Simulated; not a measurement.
Input (HSE06/def2-TZVPD):

Input:
```yaml
crystal:
  periodic: [false, false, false]
  atoms:
    - {symbol: Sb, position_ang: [0.73895523, 0.42056291, 0.25356927]}
    - {symbol: Br, position_ang: [-0.88858656, 1.06228439, -1.43424961]}
    - {symbol: Br, position_ang: [-0.18817678, -1.67510462, 1.06476296]}
basis:
  gaussian:
    orbitals: def2-TZVPD
hamiltonian:
  xc: {name: HSE06}
total_charge: 1
output: {forces: true}
```

End of the output:

```
57 factors; integrals over basis functions are off by at most 1.7e-4 eV
mean field: 1.16 GiB planned
mean field evaluation 1: about -146604.4935 eV, gradient 3.2e1 eV
mean field evaluation 2: about -146588.9589 eV, gradient 7.9e1 eV
mean field evaluation 4: about -146607.7540 eV, gradient 4.5e0 eV
mean field evaluation 8: about -146607.8136 eV, gradient 3.0e-2 eV
mean field evaluation 16: about -146608.6067 eV, gradient 1.8e-4 eV
mean field -146608.60673357 eV, -5387.7669225760 hartree, gradient 1.3e-5 eV, S^2 0.000000; 0 other end points of the search recorded, 0 dependent functions left out
the calculation of the forces begins
reference -146608.60677760 eV, -5387.7669241938 hartree; 46, 46 occupied and 124, 124 virtual orbitals, 1427 factors
Total energy: -146608.60677760 eV, -5387.7669241938 hartree
Atom 0 at     0.738955     0.420563     0.253569 Å, force    -0.381010    -0.216845    -0.130742 eV/Å
Atom 1 at    -0.888587     1.062284    -1.434250 Å, force     0.245243    -0.105509     0.260673 eV/Å
Atom 2 at    -0.188177    -1.675105     1.064763 Å, force     0.135767     0.322354    -0.129931 eV/Å
Dipole moment:     0.445593     0.253601     0.152903 e Å
```

It need not be the lowest isomer of its formula.
